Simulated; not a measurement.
No XV, 88 electrons, occupied as [Hg] 5f7 6p1.

All-electron calculation, scalar-relativistic Kohn-Sham, SCAN, spin-polarised, spherical densities, finite nucleus; open shells are filled with parallel spins first (spin-orbit coupling, left out, can overturn this in heavy ions); meta-GGA in the generalised Kohn-Sham scheme; Fermi nuclear charge, rms radius 5.9 fm (estimated from 0.836 A^(1/3) + 0.57 fm). Program: a radial shooting solver on a logarithmic mesh with Libxc functionals.

Energy parts (Ry):
total: -72976.9112
kinetic: 90221.6443
electron-nucleus: -187038.9115
Hartree: 24965.0263
exchange-correlation: -1124.6703

Orbitals (lengths in bohr, moments of r in powers of bohr; r(90%) holds 90 % of the orbital's charge):
orbital  occ.  eigenvalue (Ry)      <r>  r(90%)  <1/r>
1s up       1        -11051.66  0.01161  0.0218  149.8
1s down     1        -11051.65  0.01161  0.0218  149.8
2s up       1        -2172.558  0.04867  0.0765  35.42
2s down     1        -2172.545  0.04867  0.0765  35.42
2p up       3        -1733.184  0.04691  0.0770  27.63
2p down     3        -1733.169  0.04691  0.0770  27.63
3s up       1        -582.1881   0.1260   0.186  12.90
3s down     1        -582.0862   0.1260   0.185  12.90
3p up       3        -462.6620   0.1328   0.199  10.76
3p down     3        -462.5418   0.1328   0.199  10.76
3d up       5        -374.9198   0.1217   0.188  9.828
3d down     5        -374.8071   0.1216   0.188  9.829
4s up       1        -172.0335   0.2700   0.386  5.653
4s down     1        -171.9500   0.2700   0.386  5.650
4p up       3        -133.0367   0.2954   0.426  4.825
4p down     3        -132.9636   0.2953   0.426  4.824
4d up       5        -99.43019   0.3052   0.450  4.345
4d down     5        -99.33612   0.3051   0.449  4.345
4f up       7        -66.04392   0.2940   0.450  4.002
4f down     7        -65.89369   0.2938   0.449  4.003
5s up       1        -55.07866   0.5443   0.765  2.627
5s down     1        -54.65458   0.5427   0.763  2.638
5p up       3        -42.43402   0.6138   0.867  2.240
5p down     3        -41.91454   0.6122   0.865  2.249
5d up       5        -30.51894   0.6916   0.992  1.927
5d down     5        -29.92698   0.6902   0.992  1.934
5f up       7        -19.11596   0.8256    1.22  1.554
6s up       1        -22.18356    1.063    1.47  1.278
6s down     1        -21.66143    1.065    1.48  1.274
6p up       1        -18.14621    1.213    1.68  1.092

The highest occupied level is 6p up at -246.89 eV. The density falls to 0.001 e/bohr^3 at r = 2.24 bohr.

Empty levels of this run are not shown, since the potential may be unsettled where no density lies.

Time and hardware: the run behind this needed 0.32 s on one thread (processor not recorded).
